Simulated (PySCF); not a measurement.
Intended: C2H2Cl2, charge +1, doublet, geometry from GFN2-xTB (a state made from the parent by changing its charge; the spin is typed, not shown lowest), R2SCAN/3-21G run with PySCF.

The PySCF input:
```python
from pyscf import gto, scf, dft

mol = gto.Mole()
mol.atom = '''
    Cl    2.07534641    0.35490021    0.01824010
    C     0.58309707   -0.36698332   -0.00102571
    C    -0.58309707    0.36698332    0.00102571
    Cl   -2.07534641   -0.35490021   -0.01824010
    H     0.55808438   -1.45509337   -0.01552916
    H    -0.55808438    1.45509337    0.01552916
'''
mol.basis = '3-21g'
mol.charge = 2
mol.spin = 1
mol.verbose = 3
mol.build()

mf = dft.UKS(mol)
mf.xc = 'r2scan'
mf.kernel()
```

The log (banner, timings and long lists left out):

```
Traceback (most recent call last):
  File "input.py", line 16, in <module>
  File "site-packages/pyscf/gto/mole.py", line 2604, in build
  File "site-packages/pyscf/gto/mole.py", line 2392, in nelec
RuntimeError: Electron number 46 and spin 1 are not consistent
Note mol.spin = 2S = Nalpha - Nbeta, not 2S+1
```

**Question.** Why isn't this the intended calculation, and what should change?

**Answer.** The charge was typed as 2. The run stops with an error: `RuntimeError: Electron number 46 and spin 1 are not consistent`. Mend: charge=1.
```diff
 mol.basis = '3-21g'
-mol.charge = 2
+mol.charge = 1
 mol.spin = 1
```
The mended run converges to -992.39319 Eh.
